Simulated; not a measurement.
The uranium ion U41+, configuration [Kr] 4d10 4f5. Method: Dirac Kohn-Sham, BLYP, spin-unpolarised, spherical densities, point nucleus; open shells fill j = l - 1/2 first; computed with a radial shooting solver on a logarithmic mesh with Libxc functionals.

X-ray form factor f0, the Fourier transform of the density (f0(0) = 51):

sin(theta)/lambda (1/angstrom)  f0 (electrons)
0.05                                    50.942
0.1                                     50.768
0.15                                    50.480
0.2                                     50.081
0.25                                    49.575
0.3                                     48.967
0.4                                     47.470
0.5                                     45.647
0.6                                     43.566
0.8                                     38.916
1                                       34.081
1.25                                    28.474
1.5                                     23.844
2                                       17.823

Run time: the calculation behind this took 0.11 s of wall time on one thread (processor not recorded).
